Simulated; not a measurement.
A set of 12 reactions (substitution), with CCSD(T)/CBS values in kJ/mol:

```tsv
reaction	ΔE
`C=C(C)C(=O)OC` + H₂Te → `C=C(C)[TeH]` + `COC=O`	24.5
`C=C(F)[SeH]` + CH₃SH → `C=C(F)SC` + H₂Se	-15.6
`C=CCSC(F)(F)F` + `[OH][GeH2][F]` → `[F][GeH2][O]C(F)(F)F` + `C=CCS`	-19.8
`C[Si](F)(F)[SiH3]` + `[SH][Sn][SH]` → `C[S][Sn][SH]` + `F[SiH](F)[SiH3]`	68.4
`C[SiH](C)[NH][AlH2]` + `[OH][Sn][OH]` → `C[O][Sn][OH]` + `C[SiH2][NH][AlH2]`	107.1
`F[CH](F)[GeH3]` + `CC(O)F` → `CC(F)OC(F)F` + GeH₄	-16.5
`FCC(F)OC(F)F` + `N[SiH](O)F` → `N[SiH](F)OCF` + `FCOC(F)F`	35.0
`CCB(O)CC` + `OB(O)S` → `CCSB(O)O` + `CCBO`	35.9
`CC1(C)CO1` + `C[N]=[Mo](=[O])([OH])[F]` → `C[N]=[Mo](=[O])([F])[O]C` + `CC1CO1`	64.8
`C[Si]SC` + `CCCCN` → `CCCCNC` + `CS[SiH]`	65.8
`C=C(C)C(=O)OC` + `[F][Mg][SH]` → `C[S][Mg][F]` + `C=C(C)C(=O)O`	-9.7
`CNCS[SiH3]` + NH₃ → `NCS[SiH3]` + CH₃NH₂	28.8
```

Program: an electronic-structure code. Geometries: PBE0-D4/def2-TZVP. ΔE: electronic, gas phase. CBS: MP2 limit from def2 TZ/QZ plus the TZ coupled-cluster correction, frozen cores. This one scheme is used for every species. Functionals use def2-TZVPP. B3LYP here is the variant with VWN-RPA as its local correlation; programs differ in this. Elements past krypton have def2 core potentials. For Ge, Mg, Mo, Se, Sn, Te outer-core shells are correlated without core-valence functions, which leaves a few kJ/mol of doubt a bond. Scalar relativity is left out up to krypton. Each species was taken in one conformer, which may not be the lowest.

Q: Give the mean, mean absolute and largest difference (level minus CCSD(T)/CBS, kJ/mol) for: PBE-D4, r2SCAN-D4, B3LYP-D4, ωB97X-V, ωB97M-V, PBE, PBE0, B3LYP, HF/def2-TZVPP, CCSD/def2-TZVPP, CCSD(T)/def2-TZVPP, HF/def2-QZVPP, MP2/def2-QZVPP, SCS-MP2/def2-QZVPP. (Estimate.)

A: the program gave:
```tsv
level	mean	mean absolute	largest
PBE-D4	-1.2	3.5	-6.7
r2SCAN-D4	0.0	3.7	9.6
B3LYP-D4	-2.5	4.0	-10.3
ωB97X-V	-1.9	4.8	11.0
ωB97M-V	0.0	3.2	10.2
PBE	-1.6	3.5	-7.4
PBE0	-1.5	3.5	7.8
B3LYP	-3.2	5.1	-11.9
HF/def2-TZVPP	-7.1	12.0	-34.0
CCSD/def2-TZVPP	-1.3	4.9	-12.7
CCSD(T)/def2-TZVPP	-1.2	3.7	-8.1
HF/def2-QZVPP	-7.3	12.0	-34.2
MP2/def2-QZVPP	0.4	2.7	-7.2
SCS-MP2/def2-QZVPP	-1.8	2.2	-5.5
```

The largest T1 diagnostic in the set is 0.022, for `C[N]=[Mo](=[O])([OH])[F]` (customary mark 0.02).

CCSD(T)/CBS is a level of theory with its own doubt, and the functionals carry their triple-zeta basis error, so these figures describe this set and don't rank the functionals.

Wall times of runs on species here (3 to 19 atoms): PBE0-D4/def2-TZVPP single point (47 runs), 0.25 to 11 s each on 2 to 8 threads, plus one NVIDIA H100 GPU for 7 of the runs; B97M-V/def2-TZVPP single point (30 runs), 0.9 to 19 s each on 2 to 8 threads, plus one NVIDIA H100 GPU for one of the runs; CCSD(T)/def2-QZVPP single point (12 runs), 3 to 33 s each on 2 to 4 threads, plus one NVIDIA H100 GPU for 6 of the runs; PBE0-D4/def2-TZVP vibrational analysis (29 runs), 1.5 s to 4 min each on 2 to 8 threads, plus one NVIDIA H100 GPU for one of the runs. They ran on various AMD EPYC, Arm Neoverse and Intel Xeon processors (where recorded). Some hosts and some GPUs were shared, so the times are rough. The program was a development build.
